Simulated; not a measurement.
Born–Oppenheimer molecular dynamics of Cl₂FGeH (5 atoms, charge 0, multiplicity 1). It goes on from the last frame of an earlier run, with new velocities.

Method: RKS PBE/def2-SVP.

| Item | Value |
| --- | --- |
| ensemble | NVT, Langevin thermostat |
| time step | 0.25 fs |
| steps asked | 250 |
| set temperature | 2000 K |
| friction | 0.005 /fs |
| seed | 654060 |

Frames 2.5 fs apart, positions in Å.

Velocities at 7.5 fs (Å/ps):

```
Ge -2.18 -0.49 -2.01
F -12.66 17.96 -12.38
Cl 6.89 -0.22 0.27
Cl -2.50 -1.04 8.57
H 58.86 10.13 -8.72
```

```xyz
5
Properties=species:S:1:pos:R:3 time_fs=7.5 energy_less_start_eV=0.275 T=1681
Ge 0.009 0.018 -0.064
F 0.004 0.051 1.657
Cl 2.067 0.016 -0.686
Cl -1.076 1.772 -0.714
H -0.120 -1.502 -0.563
5
Properties=species:S:1:pos:R:3 time_fs=10 energy_less_start_eV=0.397 T=1620
Ge 0.003 0.017 -0.070
F -0.030 0.096 1.628
Cl 2.085 0.019 -0.685
Cl -1.081 1.768 -0.692
H -0.003 -1.469 -0.576
5
Properties=species:S:1:pos:R:3 time_fs=12.5 energy_less_start_eV=0.497 T=1400
Ge -0.002 0.018 -0.077
F -0.067 0.140 1.597
Cl 2.101 0.025 -0.683
Cl -1.084 1.765 -0.671
H 0.045 -1.425 -0.592
5
Properties=species:S:1:pos:R:3 time_fs=15 energy_less_start_eV=0.523 T=1189
Ge -0.004 0.017 -0.085
F -0.102 0.185 1.579
Cl 2.116 0.030 -0.681
Cl -1.087 1.765 -0.656
H 0.019 -1.367 -0.625
5
Properties=species:S:1:pos:R:3 time_fs=17.5 energy_less_start_eV=0.425 T=1387
Ge -0.004 0.017 -0.095
F -0.138 0.230 1.571
Cl 2.126 0.037 -0.679
Cl -1.089 1.766 -0.638
H -0.083 -1.348 -0.654
5
Properties=species:S:1:pos:R:3 time_fs=20 energy_less_start_eV=0.264 T=1671
Ge -0.006 0.017 -0.108
F -0.178 0.270 1.565
Cl 2.134 0.042 -0.678
Cl -1.094 1.764 -0.622
H -0.255 -1.381 -0.680
5
Properties=species:S:1:pos:R:3 time_fs=22.5 energy_less_start_eV=0.240 T=1615
Ge -0.011 0.016 -0.121
F -0.216 0.312 1.568
Cl 2.139 0.045 -0.675
Cl -1.100 1.762 -0.606
H -0.450 -1.421 -0.688
5
Properties=species:S:1:pos:R:3 time_fs=25 energy_less_start_eV=0.328 T=1474
Ge -0.015 0.018 -0.134
F -0.254 0.348 1.578
Cl 2.142 0.046 -0.670
Cl -1.108 1.757 -0.592
H -0.643 -1.415 -0.679
5
Properties=species:S:1:pos:R:3 time_fs=27.5 energy_less_start_eV=0.409 T=1343
Ge -0.021 0.023 -0.146
F -0.293 0.384 1.586
Cl 2.142 0.049 -0.661
Cl -1.117 1.753 -0.579
H -0.783 -1.346 -0.642
5
Properties=species:S:1:pos:R:3 time_fs=30 energy_less_start_eV=0.469 T=1027
Ge -0.029 0.026 -0.157
F -0.329 0.414 1.592
Cl 2.137 0.048 -0.652
Cl -1.127 1.748 -0.567
H -0.845 -1.234 -0.587
5
Properties=species:S:1:pos:R:3 time_fs=32.5 energy_less_start_eV=0.632 T=749
Ge -0.036 0.029 -0.164
F -0.364 0.438 1.589
Cl 2.136 0.051 -0.641
Cl -1.140 1.748 -0.563
H -0.886 -1.109 -0.553
5
Properties=species:S:1:pos:R:3 time_fs=35 energy_less_start_eV=0.717 T=604
Ge -0.041 0.033 -0.168
F -0.392 0.453 1.579
Cl 2.133 0.054 -0.625
Cl -1.155 1.755 -0.559
H -0.938 -1.062 -0.556
```

Of the whole run (62 fs, mean temperature of the second half 868 K): The mean temperature of the second half is 57 % below the set value. A run of 0.062 ps of so small a system gives no equilibrium averages.

Time of the run: 4.6 min on 2 threads of Arm Neoverse V1 (shared host), peak memory 0.12 GiB.
